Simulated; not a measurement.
Eight cases of atomisation energy with Al to Br (electronic energies, kcal/mol), geometries: B3LYP-D3(BJ)/def2-TZVP. Functionals by the program in def2-TZVPD; columns hold the difference against the high level (AFQMC by cisd_afqmc): A = CCSD(T)/CBS(cc-pV(Q+d)Z,cc-pV(5+d)Z) + [CCSDT(Q) - CCSD(T)]/cc-pV(T+d)Z + core + X2C; B = CCSD(T)/CBS(cc-pV(T+d)Z,cc-pV(Q+d)Z) + [CCSDT(Q) - CCSD(T)]/cc-pV(D+d)Z + core + X2C; C = CCSD(T)/CBS(cc-pVTZ,cc-pVQZ) + [CCSDT(Q) - CCSD(T)]/cc-pVDZ. The cases were drawn at random from those of this class that have a high level and all functionals, leaving out states under which another spin lies or may lie. Left out are anions, K, Ca, elements past Kr, ionisation of Li, Na and Mg, pi-pi* triplets of linear molecules and other triplets made from a closed-shell parent. Runs that doubt their state, and full CI more than 15 mEh from coupled cluster, are set aside; a case stays where another high level and all functionals remain. AFQMC serves as high level only in triple zeta or larger, with a steady walk, a bar under 0.8 kcal/mol and agreement with other high levels or trials where they ran; where none ran, an unstable determinant or (outside 3d species) a high T1 diagnostic also bars it, so strongly correlated cases are thinned. No case was kept or dropped by the size of a functional's miss. Each difference is the functional minus the high level; affinities count positive where energy is released, gaps as the second state minus the first. Radicals and triplets start from unrestricted determinants; spin-orbit coupling is neglected. Correlated methods leave the cores frozen (noble-gas shells, and filled d and f shells in the p block). Rows without X2C or -DK are non-relativistic. CBS(X,Y): correlation extrapolated as X^-3, Hartree-Fock from the larger set (Q,5: extrapolated as (X+1)exp(-9√X)). A bracket is a step between two methods taken in the basis named. Functionals run without relativity, which enters their misses. '+ core + X2C': CCSD(T) terms for core correlation (cc-pwCVTZ, 1s frozen past Ne) and scalar relativity (cc-pVTZ-DK). Where a partner has so few electrons that a lower coupled-cluster level is exact, that level stands in. The UHF reference of C2H5Si ([H]/[C]=C\[SiH3], doublet) is spin-contaminated (<S^2> up to 0.17 over the pure value in the sets run). The UHF reference of H4BGeO ([O][BH][GeH3], doublet) is spin-contaminated (<S^2> up to 0.04 over the pure value in the sets run). The UHF reference of CH4NSi ([N]=C[SiH3], doublet) is spin-contaminated (<S^2> up to 0.18 over the pure value in the sets run).

```json
[
 {"case": "C2H5Si (SMILES [C](/[H])=C/[SiH3], doublet)", "level": "B", "value": "659.8", "PBE": "4.7", "wB97M-V": "-1.1", "PBE0": "-2.5"},
 {"case": "H4BGeO (SMILES [O][BH][GeH3], doublet)", "level": "C", "value": "517.2", "PBE": "11.6", "wB97M-V": "1.8", "PBE0": "-1.1"},
 {"case": "AlOFH4 (SMILES O.[F][AlH2])", "level": "B", "value": "544.1", "PBE": "-11.1", "wB97M-V": "-5.8", "PBE0": "-20.6"},
 {"case": "SiH4S (sulfanylsilane, SMILES [SiH3]S)", "level": "A", "value": "406.6", "PBE": "-7.8", "wB97M-V": "1.1", "PBE0": "-8.4"},
 {"case": "AlO2H5 (SMILES O.[OH][AlH2])", "level": "B", "value": "621.5", "PBE": "-10.7", "wB97M-V": "-5.7", "PBE0": "-22.4"},
 {"case": "H3GeO2 (SMILES [OH][GeH][OH], doublet)", "level": "C", "value": "462.0", "PBE": "3.2", "wB97M-V": "-6.4", "PBE0": "-13.9"},
 {"case": "H4SiNO (SMILES [NH][SiH2]O, doublet)", "level": "B", "value": "544.2", "PBE": "1.5", "wB97M-V": "-0.3", "PBE0": "-10.6"},
 {"case": "CH4NSi (SMILES [SiH3]C=[N], doublet)", "level": "B", "value": "556.5", "PBE": "9.6", "wB97M-V": "1.9", "PBE0": "-2.5"}
]
```

Over these rows, PBE: mean +0.1, mean absolute 7.5, median absolute 8.7, largest +11.6; wB97M-V: mean -1.8, mean absolute 3.0, median absolute 1.8, largest -6.4; PBE0: mean -10.3, mean absolute 10.3, median absolute 9.5, largest -22.4 kcal/mol. PBE lies above in 5 and below in 3 of the eight.
